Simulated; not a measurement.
Reaction (redistribution): `[NH]=[Nb]([NH2])([Cl])[Cl]` + `C[CH2][Al]([OH])[F]` → `[NH]=[Nb]([F])([Cl])[Cl]` + `C[CH2][Al]([NH2])[OH]`

Computed with an electronic-structure code on PBE0-D4/def2-TZVP structures; ΔE is electronic, products minus reactants. CCSD(T)/CBS adds triple-zeta CCSD(T) − MP2 to the extrapolated MP2 energy (def2 sets, frozen cores). Functionals use def2-TZVPP. Elements past krypton have def2 core potentials. For Nb outer-core shells are correlated without core-valence functions, which leaves a few kJ/mol of doubt a bond. Each species was taken in one conformer, which may not be the lowest.

```json
{"species": "`[NH]=[Nb]([NH2])([Cl])[Cl]`", "BHLYP-D4 energy (Eh)": "-1088.80939"}
{"species": "`C[CH2][Al]([OH])[F]`", "BHLYP-D4 energy (Eh)": "-497.47460"}
{"species": "`[NH]=[Nb]([F])([Cl])[Cl]`", "BHLYP-D4 energy (Eh)": "-1132.73786"}
{"species": "`C[CH2][Al]([NH2])[OH]`", "BHLYP-D4 energy (Eh)": "-453.52997"}
```

(1) Work out ΔE.

Largest T1 diagnostic among the species: 0.020.

## Answers

(1) ΔE = (-1132.73786) + (-453.52997) − (-1088.80939) − (-497.47460) = 0.01616 Eh = +42.4 kJ/mol. CCSD(T)/CBS gives +48.0 kJ/mol.

From BLYP to BHLYP (50 % exact exchange), in def2-TZVPP and without D4, ΔE moves by +5.1 kJ/mol. At CCSD(T), def2-SVP lies +3.7 kJ/mol from the extrapolated value and def2-TZVPP −0.8 kJ/mol.

Wall-clock times of runs on species here (6 to 13 atoms): PBE0-D4/def2-TZVPP single point (4 runs), 1.9 to 2.9 s each; CCSD(T)/def2-TZVPP single point (4 runs), 84 s to 3.2 min each. They ran on 4 threads of Arm Neoverse V2 or Intel Xeon Platinum 8488C. The hosts were shared, so the times are rough. The program was a development build.
